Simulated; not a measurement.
Reaction (ligand exchange at the Si–Br bond): `C=N[SiH2]Br` + HCl → `C=N[SiH2]Cl` + HBr

Program: an electronic-structure code. Geometries: PBE0-D4/def2-TZVP. ΔE: electronic, gas phase. CCSD(T)/CBS is the MP2 limit (def2-TZVPP, def2-QZVPP) plus CCSD(T) − MP2 in def2-TZVPP, frozen cores. This one scheme is used for every species. For Br outer-core shells are correlated without core-valence functions, which leaves a few kJ/mol of doubt a bond. Scalar relativity is left out up to krypton. One conformer a species, not always the lowest.

`C=N[SiH2]Br`:

```xyz
8

C    -0.968   -1.198   -0.127
N     0.187   -0.772   -0.391
Si    0.779    0.754    0.183
Br    1.121    2.061   -1.570
H    -1.707   -0.653    0.480
H    -1.295   -2.172   -0.509
H    -0.192    1.444    1.077
H     2.075    0.535    0.858
```

HCl:

```xyz
2

Cl   -0.352    0.076   -0.528
H     0.352   -0.076    0.528
```

`C=N[SiH2]Cl`:

Z-matrix (Å, degrees):
```
Si
N 1 1.722
Cl 1 2.066 2 113.1
H 1 1.478 2 108.1 3 119.3
H 1 1.478 2 108.1 3 -119.3
C 2 1.257 1 127.9 3 -0.0
H 6 1.099 2 123.8 1 -0.0
H 6 1.096 2 120.1 1 180.0
```

HBr:

Cartesian coordinates in Å:
```
Br 0.143 -0.236 0.655
H -0.143 0.236 -0.655
```

```json
{"species": "`C=N[SiH2]Br`", "CCSD(T)/CBS(def2) energy (Eh)": "-2957.59030"}
{"species": "HCl", "CCSD(T)/CBS(def2) energy (Eh)": "-460.38127"}
{"species": "`C=N[SiH2]Cl`", "CCSD(T)/CBS(def2) energy (Eh)": "-844.05696"}
{"species": "HBr", "CCSD(T)/CBS(def2) energy (Eh)": "-2573.91920"}
```

(1) Work out ΔE.

(2) What do rigid-rotor, harmonic-oscillator terms from PBE0-D4/def2-TZVP frequencies (298.15 K, 1 bar) make of the CCSD(T)/CBS value? (Best estimate.)

Largest T1 diagnostic among the species: 0.012.

## Answers

(1) ΔE = (-844.05696) + (-2573.91920) − (-2957.59030) − (-460.38127) = -0.00459 Eh = -12.1 kJ/mol.

(2) The program gave: ΔZPE = +0.2 kJ/mol, ΔH = -12.5 kJ/mol, ΔS = -3 J/(mol·K), ΔG = -11.6 kJ/mol.

At CCSD(T), def2-SVP lies −6.0 kJ/mol from the extrapolated value and def2-TZVPP −1.3 kJ/mol. Leaving LDA and LC-ωPBE aside and taking each functional with its dispersion term where it has one, the values, not all of them listed here, spread over 5.2 kJ/mol, from BLYP-D4 to PBE-QIDH.

Wall-clock times of runs on species here (2 to 8 atoms): BLYP-D4/def2-TZVPP single point (4 runs), 0.2 to 2.4 s each; CCSD(T)/def2-SVP single point (4 runs), 0.1 to 2.8 s each; LC-wPBE/def2-TZVPP single point (3 runs), 0.55 to 3 s each; PBE0-D4/def2-TZVP relaxation (4 runs), 0.65 to 37 s each; MP2/def2-QZVPP single point (2 runs), 11 to 20 s each; PBE0-D4/def2-TZVP vibrational analysis (4 runs), 1.5 s to 2 min each. They ran on 2 to 4 threads of various AMD EPYC and Arm Neoverse processors (where recorded). Some hosts were shared, so the times are rough. The program was a development build.
